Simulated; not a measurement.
Minus the highest occupied eigenvalue (eV) across the periodic table, ions of charge +4 in their NIST ground configurations, period by period with the f blocks last; some elements are not shown. Calculated with a radial shooting solver on a logarithmic mesh with Libxc functionals: scalar-relativistic Kohn-Sham, PBE, spin-unpolarised, spherical densities, finite nucleus; Fermi nuclear charge, rms radius of each element as measured or else 0.836 A^(1/3) + 0.57 fm.

C 357.73  N 87.573  O 102.72  F 99.286  Ne 109.18
Mg 128.84  Al 138.67  Si 148.55  P 58.464  S 65.926  Cl 59.528  Ar 65.502
K 71.448  Ca 77.402  Sc 83.386  Ti 89.413  V 55.183  Cr 57.999  Mn 60.726  Fe 63.375  Co 65.955  Ni 68.474  Cu 70.937  Zn 73.349  Ga 75.714  Ge 78.036  As 56.975  Se 61.723  Br 52.289  Kr 56.433
Rb 60.535  Sr 64.620  Zr 72.801  Nb 43.418  Mo 46.306  Tc 49.122  Ru 51.881  Rh 54.592  Pd 57.266  Ag 59.907  Cd 62.521  In 65.113  Sn 67.686  Sb 49.783  Te 53.237  I 44.664  Xe 47.807
Cs 50.903  Ba 53.970  Lu 57.563  Hf 57.920  Ta 41.150  W 43.507  Re 45.845  Os 48.162  Ir 50.456  Pt 52.730  Au 54.986  Hg 57.226  Tl 59.454  Pb 61.670  Bi 50.901  Po 53.828  At 42.050  Rn 44.721
Fr 47.348  Ra 49.940  Lr 55.160  Rf 56.286  Db 38.103  Sg 40.174  Bh 42.222  Hs 44.247
La 57.021  Ce 60.065  Pr 48.549  Nd 49.765  Pm 50.865  Sm 51.862  Eu 52.768  Gd 53.593  Tb 54.343  Dy 55.025  Ho 55.643  Er 56.202  Tm 56.707  Yb 57.159
Ac 52.506  Th 55.054  Pa 37.983  U 39.790  Np 41.496  Pu 43.117  Am 44.666  Cm 46.149  Bk 47.576  Cf 48.950  Es 50.276  Fm 51.557  Md 52.797  No 53.997

Time and hardware: 101 timed runs behind this needed 0.06 to 7.1 s of wall time each (median 0.26 s), on one thread (processor not recorded).
